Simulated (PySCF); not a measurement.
Compound: Mo(C5H4Me)2H2, C12H16Mo (singlet state).
Geometry (PBE0-D3(BJ)/def2-SVP, Å), atoms numbered from 1 in this order:
```
atom  x, y, z in Å
Mo1   -0.2945   -0.3488   -0.0302
C2     0.4875   -0.0546    2.1518
C3     1.8166    0.4494    2.6083
C4    -0.6804    0.7318    1.9251
C5    -1.7596   -0.1638    1.6271
C6    -1.2579   -1.5049    1.6517
C7     0.1272   -1.4192    1.9741
H8     2.6288   -0.2042    2.2629
H9     1.8490    0.4832    3.7100
H10    2.0093    1.4623    2.2299
H11   -0.7398    1.8142    2.0207
H12   -2.7938    0.1269    1.4548
H13   -1.8271   -2.4215    1.5156
H14    0.8067   -2.2623    2.0804
C15    0.2410    0.5502   -2.1222
C16    1.5114    1.1978   -2.5649
C17   -0.1032   -0.8197   -2.2854
C18   -1.4447   -1.0269   -1.8490
C19   -1.9330    0.2442   -1.4042
C20   -0.8890    1.2142   -1.5614
H21    1.7481    2.0717   -1.9434
H22    1.4176    1.5351   -3.6105
H23    2.3556    0.4977   -2.5064
H24    0.5571   -1.5838   -2.6903
H25   -2.0019   -1.9584   -1.9135
H26   -2.9407    0.4491   -1.0485
H27   -0.9550    2.2811   -1.3584
H28    1.2485    0.2967   -0.0290
H29    0.6968   -1.6796   -0.2648
```

The calculation used PBE0-D3(BJ)/def2-SVP geometry optimisation, gas phase, def2 core potentials past Kr in PySCF.

Take the most abundant isotopes and a rigid rotor. The values belong to one conformer.

(1) What are A, B and C (cm⁻¹)?

(2) What kind of rotor is it?

(3) What does the inertial defect say?

(4) Give the other two planar moments, Paa and Pbb, and the rms extents of the mass along the axes.

(5) Which lines would a microwave search look for?

(6) Estimate the classical rotational partition function at 50 K, 298.15 K and 500 K.

## Answers

(1) Ia = 406.65, Ib = 791.64, Ic = 953.56 u·Å²; 505379 MHz·u·Å²/I gives 1243, 638.4 and 530.0 MHz, that is A = 0.04146, B = 0.02129, C = 0.01768 cm⁻¹.

(2) An asymmetric top; Ray's κ = -0.696.

(3) Not planar: Δ = Ic − Ia − Ib = -244.74 u·Å². For a rigid frame Δ = −2 Σ m c², so Σ m c² = 122.37 u·Å² lies off the ab plane: 32.54 from hydrogen and 89.83 from heavier atoms. The atom farthest from that plane is 2.25 Å away.

(4) Paa = Σ m a² = (Ib + Ic − Ia)/2 = 669.28 and Pbb = Σ m b² = (Ia + Ic − Ib)/2 = 284.28 u·Å². With the mass M = 258.03 u, the rms extents √(P/M) along a, b and c are 1.61, 1.05, 0.69 Å.

(5) The dipole components are |μa| = 0.00 D, |μb| = 0.21 D, |μc| = 0.89 D; the mirror of this Cs structure is the bc plane, so μa vanishes by symmetry and there are no a-type lines. Intensities carry the squares of the components, which stand as 0.05 : 1.00 (b : c). Some of the stronger lines:

```csv
type,branch,"J(Ka,Kc)",MHz,lower level (cm⁻¹)
c,Q,"2(1,2) ← 2(0,2)",509,0.116
c,Q,"1(1,1) ← 1(0,1)",604,0.039
c,Q,"5(2,4) ← 5(1,4)",1231,0.630
c,Q,"4(2,3) ← 4(1,3)",1462,0.428
c,Q,"3(2,2) ← 3(1,2)",1660,0.266
c,Q,"5(3,3) ← 5(2,3)",2992,0.685
c,Q,"4(3,2) ← 4(2,2)",3147,0.484
c,R,"2(1,1) ← 1(0,1)",3158,0.039
c,Q,"3(3,1) ← 3(2,1)",3236,0.324
c,R,"2(2,0) ← 1(1,0)",4272,0.063
c,R,"3(1,2) ← 2(0,2)",4493,0.116
c,Q,"5(4,2) ← 5(3,2)",4554,0.786
c,R,"3(2,1) ← 2(1,1)",5384,0.144
c,Q,"5(5,1) ← 5(4,1)",5899,0.937
c,R,"3(3,0) ← 2(2,0)",6794,0.205
c,R,"5(2,3) ← 4(1,3)",7683,0.428
c,R,"4(3,2) ← 3(2,2)",7998,0.322
c,R,"5(2,4) ← 4(1,4)",8351,0.393
c,R,"5(3,3) ← 4(2,3)",9213,0.477
c,R,"4(4,0) ← 3(3,0)",9285,0.432
c,R,"5(4,1) ← 4(3,1)",10454,0.589
c,R,"5(5,0) ← 4(4,0)",11771,0.742
c,R,"5(5,1) ← 4(4,1)",11771,0.742
```

(6) Point group Cs, symmetry number σ = 1; q = (√π/σ)·√((kT/h)³/(ABC)), k/h = 20836.6 MHz/K: 91900 at 50 K, 1340000 at 298.15 K, 2910000 at 500 K.

Stationary, but not proved a minimum. Constants of a rigid frame at the computed geometry: no zero-point averaging, no centrifugal distortion. A rigid rotor knows nothing of internal rotation, which can split or shift real lines.

Run time: the PBE0-D3(BJ)/def2-SVP geometry optimisation behind this (29 atoms in its input) took 9.1 min of wall time on 2 threads of AMD EPYC 9R45, with a peak memory of 2.5 GiB. The host was shared with other jobs, which can slow a run.
